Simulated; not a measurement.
Input (RPA@PBE/cc-pVTZ):

Input:
```yaml
crystal:
  periodic: [false, false, false]
  atoms:
    - {symbol: C, position_ang: [-2.13110195, -0.22597586, 0.03861572]}
    - {symbol: C, position_ang: [-0.65543000, -0.08573824, 0.00064284]}
    - {symbol: C, position_ang: [0.26733367, -0.95745589, -0.62924063]}
    - {symbol: C, position_ang: [1.53318540, -0.45514143, -0.41821869]}
    - {symbol: C, position_ang: [1.41792509, 0.77784075, 0.37201196]}
    - {symbol: C, position_ang: [0.10001640, 0.99375153, 0.62017864]}
    - {symbol: H, position_ang: [-2.48854845, -0.29788854, 1.07134120]}
    - {symbol: H, position_ang: [-2.46917949, -1.10772140, -0.50452064]}
    - {symbol: H, position_ang: [-2.61743225, 0.65492239, -0.39333778]}
    - {symbol: H, position_ang: [0.00847186, -1.85194702, -1.17372397]}
    - {symbol: H, position_ang: [2.46145742, -0.88252598, -0.76739162]}
    - {symbol: H, position_ang: [2.24815498, 1.38999656, 0.68915933]}
    - {symbol: H, position_ang: [-0.33449555, 1.81147864, 1.17453442]}
basis:
  gaussian:
    orbitals: cc-pVTZ
hamiltonian:
  xc: pbe
magnetization: {spin_polarized: true, initial_magnetization: 1}
correlation: {method: rpa, electrons: outside_noble_gas}
```

End of the output:

```
integrals: 0.73 GiB planned
1589 factors; integrals over basis functions are off by at most 1.0e-3 eV
0.45 GiB of the device are held for the grids
1.34 GiB of device memory are held for the factors and their scratch space
mean field: 1.83 GiB planned
mean field evaluation 1: about -6312.7368 eV, gradient 5.6e1 eV
mean field evaluation 2: about -6312.7258 eV, gradient 5.6e1 eV
mean field evaluation 4: about -6327.4733 eV, gradient 1.0e1 eV
mean field evaluation 8: about -6327.9501 eV, gradient 1.6e-1 eV
mean field evaluation 16: about -6327.9477 eV, gradient 1.6e-3 eV
mean field evaluation 32: about -6327.9193 eV, gradient 1.4e0 eV
mean field -6327.94772255 eV, -232.5477895666 hartree, gradient 9.5e-6 eV, S^2 0.758720; 4 other end points of the search recorded, 0 dependent functions left out
6 core orbitals not correlated
reference -6292.67024409 eV, -231.2513661452 hartree; 16, 15 occupied and 256, 257 virtual orbitals, 1589 factors
Total energy: -6334.87280005 eV, -232.8022814707 hartree
```
